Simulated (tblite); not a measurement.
Compound: 2-chlorobenzylamine, C7H8ClN.
Geometry (GFN2-xTB, Å), atoms numbered from 1 in this order:
```
atom  x, y, z in Å
N1     2.3152    0.3989    1.1939
C2     1.8269    0.6173   -0.1601
C3     0.3936    0.1825   -0.3575
C4     0.0977   -1.0307   -0.9680
C5    -1.2059   -1.4770   -1.0913
C6    -2.2474   -0.7096   -0.5990
C7    -1.9812    0.5017    0.0142
C8    -0.6710    0.9341    0.1335
Cl9   -0.3746    2.4556    0.9166
H10    1.7871    0.9657    1.8493
H11    2.1929   -0.5741    1.4564
H12    2.4756    0.0586   -0.8398
H13    1.9320    1.6826   -0.3812
H14    0.9103   -1.6305   -1.3523
H15   -1.4077   -2.4227   -1.5712
H16   -3.2673   -1.0508   -0.6897
H17   -2.7831    1.1102    0.4026
```

Level: GFN2-xTB in tblite, geometry and Hessian alike; calculated harmonic values, unscaled, isolated species. This tight-binding method is rough: wavenumbers can miss measured ones by several per cent, in bad cases by 10 to 20. One conformer, not necessarily the lowest.

Harmonic wavenumbers (cm⁻¹): 62.7, 112.2, 173.4, 226.9, 299.7, 312.9, 356.3, 422.4, 441.9, 507.6, 564.4, 666.0, 687.4, 777.4, 803.2, 879.0, 884.6, 914.2, 926.3, 968.1, 1024.3, 1084.0, 1097.9, 1101.2, 1158.6, 1178.9, 1216.2, 1254.1, 1299.2, 1303.1, 1325.1, 1422.4, 1455.3, 1471.2, 1565.5, 1575.4, 1590.8, 2964.5, 2971.1, 3076.9, 3087.0, 3095.1, 3103.3, 3382.0, 3414.0.

A = 1908, B = 1319, C = 830.7 MHz; mass 141.035 u (most abundant isotopes); point group C1, symmetry number 1.

Zero-point energy?

Half the sum of the wavenumbers: 29102 cm⁻¹ = 348.13 kJ/mol.

What is S at 400 K and 1 bar for an ideal gas of classical rigid rotors and harmonic oscillators?

Translation 176.69, rotation 126.76, vibration 125.66: S = 429.1 J/(mol K).

And Cp and H(400 K) − H(0)?

Cp = 182.25 J/(mol K), of which vibrations give 149.00 (their classical limit is 45 R = 374.2); H(400 K) − H(0) = 41.40 kJ/mol without the zero-point energy, 28.09 from vibrations.

What must be added to the electronic energy to get the Gibbs energy at 400 K and 1 bar?

ZPE + [H(400 K) − H(0)] − T·S = 348.13 + 41.40 − 171.64 = 217.89 kJ/mol.

How do the functions run with temperature in this model?

| T (K) | S (J/(mol K)) | Cp (J/(mol K)) | H − H(0) (kJ/mol) | G − H(0) (kJ/mol) | ln q(vib) |
| --- | --- | --- | --- | --- | --- |
| 50 | 240.6 | 45.5 | 1.89 | -10.15 | 0.23 |
| 100 | 277.7 | 63.7 | 4.61 | -23.16 | 0.90 |
| 298.15 | 381.6 | 142.1 | 24.84 | -88.94 | 4.56 |
| 373.15 | 416.8 | 172.1 | 36.64 | -118.89 | 6.10 |
| 500 | 473.5 | 215.7 | 61.35 | -175.40 | 8.80 |
| 750 | 573.1 | 274.3 | 123.23 | -306.56 | 14.15 |
| 1000 | 657.3 | 310.7 | 196.68 | -460.65 | 19.24 |

q(vib) and H(0) count from the zero-point level.

Blend soft modes into free rotors: weight 1/[1 + (100 cm⁻¹/ν̃)⁴] for the oscillator and the rest for a rotor with moment μB/(μ + B), μ = h/(8π²ν), B = 10⁻⁴⁴ kg m². What vibrational entropy results?

119.43 J/(mol K) in place of 125.66, which changes −T·S at 400 K by +2.49 kJ/mol.

Which modes carry the vibrational entropy at 400 K?

62.7 cm⁻¹: 20.71; 112.2 cm⁻¹: 15.92; 173.4 cm⁻¹: 12.37; 226.9 cm⁻¹: 10.23; 299.7 cm⁻¹: 8.08; 312.9 cm⁻¹: 7.76 J/(mol K); the other 39 give 50.59 together.

Hindered rotation and anharmonicity are outside this model. Other conformers, if any are populated, would add a mixing term that is left out. The structure is chiral; the term R ln 2 for an equal mix with its mirror image is left out.
